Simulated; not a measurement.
Reactions of CH₆N₂OW (`[CH3][W](=[NH])(=[NH])[OH]`).

Gas-phase electronic energies from the program, PBE0-D4/def2-TZVP geometries. CCSD(T)/CBS is the MP2 limit (def2-TZVPP, def2-QZVPP) plus CCSD(T) − MP2 in def2-TZVPP, frozen cores. This one scheme is used for every species. Functionals use def2-TZVPP. def2 core potentials past Kr. For Ge, W outer-core shells are correlated without core-valence functions, which leaves a few kJ/mol of doubt a bond. Scalar relativity is left out up to krypton. One conformer a species, not always the lowest.

| reaction | CCSD(T)/CBS(def2) (kcal/mol) |
| --- | --- |
| `[CH3][W](=[NH])(=[NH])[OH]` + H–F → `[NH]=[W](=[NH])([OH])[F]` + CH₄ | ? |
| `[CH3][W](=[NH])(=[NH])[OH]` + HCl → `[CH3][W](=[NH])(=[NH])[Cl]` + H₂O | ? |
| `[CH3][W](=[NH])(=[NH])[OH]` + CH₃OH → `C[O][W](=[NH])(=[NH])[OH]` + CH₄ | -26.0 |
| `[CH3][W](=[NH])(=[NH])[OH]` + H–F → `[CH3][W](=[NH])(=[NH])[F]` + H₂O | ? |
| `[CH3][W](=[NH])(=[NH])[OH]` + NH₃ → `[NH]=[W](=[NH])([NH2])[OH]` + CH₄ | -18.2 |
| `[CH3][W](=[NH])(=[NH])[OH]` + H₂O → `[NH]=[W](=[NH])([OH])[OH]` + CH₄ | -23.3 |
| `[CH3][W](=[NH])(=[NH])[OH]` + `[OH][GeH2][F]` → `[NH]=[W](=[NH])([OH])[OH]` + `[CH3][GeH2][F]` | -12.2 |
| `[CH3][W](=[NH])(=[NH])[OH]` + `C=CC(F)(F)F` → `[CH3][W](=[NH])(=[NH])[F]` + `C=CC(O)(F)F` | -8.5 |
| `[CH3][W](=[NH])(=[NH])[OH]` + `Cl[SiH]1CN1` → `[CH3][W](=[NH])(=[NH])[Cl]` + `O[SiH]1CN1` | -10.9 |
| `[CH3][W](=[NH])(=[NH])[OH]` + HCl → `[NH]=[W](=[NH])([OH])[Cl]` + CH₄ | -33.4 |

Problem. Fill in the missing values. (Best estimate.)

Solution. The program gave: `[CH3][W](=[NH])(=[NH])[OH]` + H–F → `[NH]=[W](=[NH])([OH])[F]` + CH₄: -29.7 kcal/mol; `[CH3][W](=[NH])(=[NH])[OH]` + HCl → `[CH3][W](=[NH])(=[NH])[Cl]` + H₂O: -10.0 kcal/mol; `[CH3][W](=[NH])(=[NH])[OH]` + H–F → `[CH3][W](=[NH])(=[NH])[F]` + H₂O: -6.5 kcal/mol.

Largest T1 diagnostic: 0.020, for `[NH]=[W](=[NH])([OH])[OH]`.

Wall-clock times of runs on species here (2 to 12 atoms): PBE0-D4/def2-TZVPP single point (20 runs), 0.15 to 5.5 s each; MP2/def2-QZVPP single point (13 runs), 13 to 34 s each; PBE0-D4/def2-TZVP relaxation (20 runs), 0.65 s to 2.4 min each; PBE0-D4/def2-TZVP vibrational analysis (19 runs), 0.8 s to 4 min each. They ran on 2 to 4 threads of various AMD EPYC, Arm Neoverse and Intel Xeon processors (where recorded). Some hosts were shared, and the program was a development build.
